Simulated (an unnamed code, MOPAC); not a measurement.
In7Sb7H20 nanodot, neutral singlet in the gas phase. In the def2 sets core potentials replace the inner electrons of In, Sb.

Cartesian coordinates (Å):
```xyz
34

Sb    -2.4758     0.6839     0.6839
In    -0.9511    -0.9545     2.4189
In    -0.9511     2.4189    -0.9545
Sb     0.6901    -2.4752     0.6844
Sb     0.6901     0.6844    -2.4752
In     2.4273    -0.9543    -0.9543
In    -4.3936    -0.9084    -0.9084
Sb    -2.3245    -2.3237    -2.3237
In    -0.9074    -4.3915    -0.9069
In    -0.9074    -0.9069    -4.3915
Sb     0.8568     0.8623     3.8722
Sb     0.8568     3.8722     0.8623
In     2.7138     2.7051     2.7051
Sb     3.8820     0.8561     0.8561
H     -3.2649     1.7679     1.7679
H     -1.7817    -1.7874     3.7066
H     -1.7817     3.7066    -1.7874
H      1.7707    -3.2671     1.7701
H      1.7707     1.7701    -3.2671
H      3.7098    -1.7897    -1.7897
H     -5.1440     0.2781    -1.9379
H     -5.1440    -1.9379     0.2781
H     -3.3209    -3.3205    -3.3205
H      0.2703    -5.1465    -1.9425
H     -1.9328    -5.1319     0.2885
H      0.2703    -1.9425    -5.1465
H     -1.9328     0.2885    -5.1319
H     -0.0184     1.7991     5.0208
H      1.7665    -0.0022     5.0504
H     -0.0184     5.0208     1.7991
H      1.7665     5.0504    -0.0021
H      3.7173     3.7076     3.7076
H      5.0455    -0.0129     1.7803
H      5.0455     1.7803    -0.0129
```
Charge 0, multiplicity 1.

All levels are single points at this geometry (PBE-D3(BJ)/def2-SVP); Pople sets use spherical d functions. Orbital energies aren't observables, and empty levels follow the basis.

PM3 in MOPAC gives HOMO (eV) = -9.75.

### Question
Estimate the HOMO (eV) from each of these levels: PBE-D3(BJ)/def2-SVP in the unnamed code; PBE0-D3(BJ)/def2-SVP in the unnamed code; AM1 in MOPAC; PM6 in MOPAC; PM7 in MOPAC.

### Answer

```json
[
 {"level": "PBE-D3(BJ)/def2-SVP in the unnamed code", "HOMO (eV)": "-5.64"},
 {"level": "PBE0-D3(BJ)/def2-SVP in the unnamed code", "HOMO (eV)": "-6.50"},
 {"level": "AM1 in MOPAC", "HOMO (eV)": "-10.36"},
 {"level": "PM6 in MOPAC", "HOMO (eV)": "-8.16"},
 {"level": "PM7 in MOPAC", "HOMO (eV)": "-8.15"}
]
```
